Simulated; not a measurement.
Two structures of C₂H₉AlS, closed shell, reached by relaxing down either side of one saddle point (PBE0-D4/def2-TZVP). Energies are electronic, without zero-point energy. Program: an electronic-structure code. Basis: def2-TZVPP and def2-QZVPP. Cores are frozen in the correlated methods. Extrapolation: Hartree–Fock as exp(−7.88 √X), correlation as X^−2.97. First:

```xyz
13
angstrom
Al 0.3950 0.1383 0.1573
S 2.0417 1.3457 -0.6701
C -1.2127 1.0449 0.7891
C 0.7659 -1.7615 0.3798
H -0.3467 -0.0689 -2.2336
H -0.9395 -0.4504 -1.9727
H 1.3777 2.5085 -0.5603
H -1.0698 1.4022 1.8147
H -1.4655 1.9161 0.1788
H -2.0789 0.3770 0.8006
H 1.1381 -1.9616 1.3904
H -0.1319 -2.3719 0.2453
H 1.5266 -2.1182 -0.3194
```

Second:

Al1  (-0.429, -0.235, -0.326)
S2  (1.572, 1.327, -0.795)
C3  (-1.361, 0.927, 0.962)
C4  (0.603, -1.782, 0.323)
H5  (2.010, 0.682, -1.889)
H6  (-0.976, -0.275, -1.834)
H7  (0.890, 2.228, -1.522)
H8  (-0.756, 1.146, 1.848)
H9  (-1.676, 1.881, 0.528)
H10  (-2.273, 0.434, 1.320)
H11  (1.189, -1.551, 1.219)
H12  (-0.077, -2.597, 0.595)
H13  (1.286, -2.187, -0.430)
(Å)

Which bonds change from the first to the second?

C₂H₇AlS ([CH3][Al]([CH3])[SH]) + H₂ → C₂H₇Al ([CH3][AlH][CH3]) + H₂S (still joined by a long Al–S bond); bonds formed: Al1–H6, S2–H5; bonds broken: H5–H6; bonds weakened to dative contacts: Al1–S2.

Give the saddle point's structure and its height above each. (To be estimated.)

Computed: 1.219 eV above the first and 0.519 eV above the second (CCSD(T) at an estimated basis limit (MP2 extrapolated from triple and quadruple zeta, plus CCSD(T) − MP2 in triple zeta)).
Al1  (-0.106, -0.151, -0.173)
S2  (1.772, 1.196, -1.024)
C3  (-1.319, 1.002, 0.833)
C4  (0.658, -1.861, 0.372)
H5  (0.606, 0.523, -1.796)
H6  (-0.425, -0.124, -1.843)
H7  (1.083, 2.348, -0.964)
H8  (-0.865, 1.318, 1.777)
H9  (-1.591, 1.903, 0.277)
H10  (-2.249, 0.480, 1.079)
H11  (1.185, -1.768, 1.327)
H12  (-0.119, -2.621, 0.500)
H13  (1.371, -2.245, -0.364)
(Å)

T1 diagnostic: at most 0.011.

Labels in which every atom is bracketed show which atoms are joined, not bond orders.

For scale, one of the runs: CCSD(T)/def2-TZVPP, 272 basis functions, launched by `dft run in.yaml --threads 4 --pin off --events-out ev --progress --plain --max-ram 9574MiB`. Hardware: 4 CPU threads of an Arm Neoverse V2, shared host. Wall time 2.2 min; peak host memory 6.8 GiB.
